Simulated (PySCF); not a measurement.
## Field gradients at the hydrogen positions

Compound: C₆H₈Si.
Structure used (GFN2-xTB), in Å, numbered top down from 1:
```
atom  x, y, z in Å
C1     3.5250    0.3234   -0.1529
C2     2.5333   -0.1829   -0.8799
C3     1.1721   -0.0033   -0.5755
C4     0.0010    0.1638   -0.3225
C5    -1.3718    0.2897   -0.0406
C6    -1.8727    1.4316    0.4379
Si7   -2.4199   -1.2510   -0.3913
H8     3.3332    0.9135    0.7277
H9     4.5561    0.1582   -0.4137
H10    2.7367   -0.7795   -1.7622
H11   -1.2553    2.2982    0.6214
H12   -2.9226    1.5341    0.6559
H13   -3.8071   -0.9502   -0.0353
H14   -2.3082   -1.5795   -1.8144
H15   -1.9042   -2.3580    0.4178
```

Level: PBE0/pcSseg-1 (PySCF, non-relativistic); Q(2H) = 0.00286 b; rigid geometry, the same for H and D, with no vibrational averaging.

Question: Rank these positions by the coupling χzz of a deuteron there, largest first.
A. H11 (vinylic hydrogen)
B. H10 (vinylic hydrogen)
C. H9 (vinylic hydrogen)
D. H13 (Si–H hydrogen)

Answer: C (227 kHz), A (220 kHz), B (214 kHz), D (109 kHz).

What are Vzz, η and χzz (234.96 MHz × Q × Vzz) at all hydrogens?

| atom | bonded to | bond length (Å) | Vzz (au) | η | χzz (kHz) |
| --- | --- | --- | --- | --- | --- |
| H8 | C1 | 1.077 | 0.3337 | 0.05 | 224 |
| H9 | C1 | 1.076 | 0.3371 | 0.05 | 227 |
| H10 | C2 | 1.084 | 0.3189 | 0.06 | 214 |
| H11 | C6 | 1.080 | 0.3279 | 0.04 | 220 |
| H12 | C6 | 1.077 | 0.3335 | 0.05 | 224 |
| H13 | Si7 | 1.463 | 0.1621 | 0.02 | 109 |
| H14 | Si7 | 1.465 | 0.1611 | 0.01 | 108 |
| H15 | Si7 | 1.465 | 0.1610 | 0.01 | 108 |

Average by the element that carries the hydrogen.

on C: 222 kHz over 5 positions, mean bond length 1.079 Å; on Si: 108 kHz over 3 positions, mean bond length 1.464 Å.

Give the 2H NMR doublet splittings at H11 for a magnetic field along the z, y and x axes of the gradient: 3χ/2, 3χ(1 + η)/4, 3χ(1 − η)/4.

With |χ| = 220.4 kHz and η = 0.043: 331, 172 and 158 kHz, to first order and without motion.

Geometry: GFN2-xTB; no solvent, vibrations or thermal averaging. GFN2-xTB bond lengths can be off by several hundredths of an ångström, more for odd bonds, and the gradients follow them. The basis is small and wasn't made for field gradients, so the couplings can be 20 % off.

Cost: the PBE0/pcSseg-1 NMR shielding run behind this (15 atoms in its input) took 40 s on one thread of Arm Neoverse N1, with a peak memory of 0.74 GiB. The host was shared with other jobs.
